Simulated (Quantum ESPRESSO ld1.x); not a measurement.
Lr2+, 101 electrons, occupied as [Rn] 5f14 7s1.

Calculated with ld1.x of Quantum ESPRESSO 7.5: Dirac Kohn-Sham, BLYP, spin-unpolarised, spherical densities, point nucleus.

Energy parts (hartree):
| part | energy |
|---|---|
| total | -37786.36 |
| kinetic | 50258.28 |
| electron-nucleus | -101221.20 |
| Hartree | 13773.16 |
| exchange-correlation | -596.60 |

Orbitals (lengths in bohr, moments of r in powers of bohr):
orbital  occ.  eigenvalue (hartree)   <1/r>      <r^2>  small-component weight
1s1/2       2              -5654.83   154.8  0.0001856                1.68e-01
2s1/2       2              -1105.12   40.21   0.002683                4.06e-02
2p1/2       2              -1068.43   39.97   0.001798                4.07e-02
2p3/2       4              -816.778   26.01   0.002953                3.25e-02
3s1/2       2              -288.926   14.34    0.01752                1.41e-02
3p1/2       2              -272.449   14.19    0.01555                1.41e-02
3p3/2       4              -212.758   10.47    0.02157                1.16e-02
3d3/2       4              -188.268   10.38    0.01594                1.15e-02
3d5/2       6              -177.115   9.735    0.01750                1.10e-02
4s1/2       2              -78.6445   6.131    0.07953                5.35e-03
4p1/2       2              -71.0226   6.001    0.07830                5.23e-03
4p3/2       4              -54.6037   4.731     0.1035                4.30e-03
4d3/2       4              -43.0116   4.561     0.1001                4.08e-03
4d5/2       6              -40.1604   4.333     0.1076                3.87e-03
4f5/2       6              -24.8840   4.103    0.09574                3.52e-03
4f7/2       8              -24.0782   4.017    0.09915                3.44e-03
5s1/2       2              -18.8502   2.795     0.3202                1.90e-03
5p1/2       2              -15.6644   2.675     0.3397                1.79e-03
5p3/2       4              -11.2979   2.183     0.4501                1.42e-03
5d3/2       4              -6.74953   1.965     0.5360                1.19e-03
5d5/2       6              -6.11283   1.870     0.5805                1.11e-03
5f5/2       6              -1.07011   1.368      1.151                6.38e-04
5f7/2       8              -0.97242   1.324      1.240                6.04e-04
6s1/2       2              -3.19074   1.160      1.538                4.65e-04
6p1/2       2              -2.22462   1.032      1.900                3.75e-04
6p3/2       4              -1.54105  0.8184      2.802                2.51e-04
6d3/2       0              -0.59351  0.5370      6.455                1.03e-04
6d5/2       0              -0.55525  0.5037      7.236                9.04e-05
6f5/2       0              -0.17148  0.1878      44.34                1.15e-05
6f7/2       0              -0.17069  0.1870      44.94                1.19e-05
7s1/2       1              -0.67554  0.4217      9.965                6.95e-05
7p1/2       0              -0.49122  0.3523      14.09                4.93e-05
7p3/2       0              -0.41075  0.3022      19.00                3.90e-05

The highest occupied level is 7s1/2 at -18.382 eV. The density falls to 0.001 e/bohr^3 at r = 4.03 bohr.

Run time: the run behind this took 1.2 s of wall time on one thread (processor not recorded).
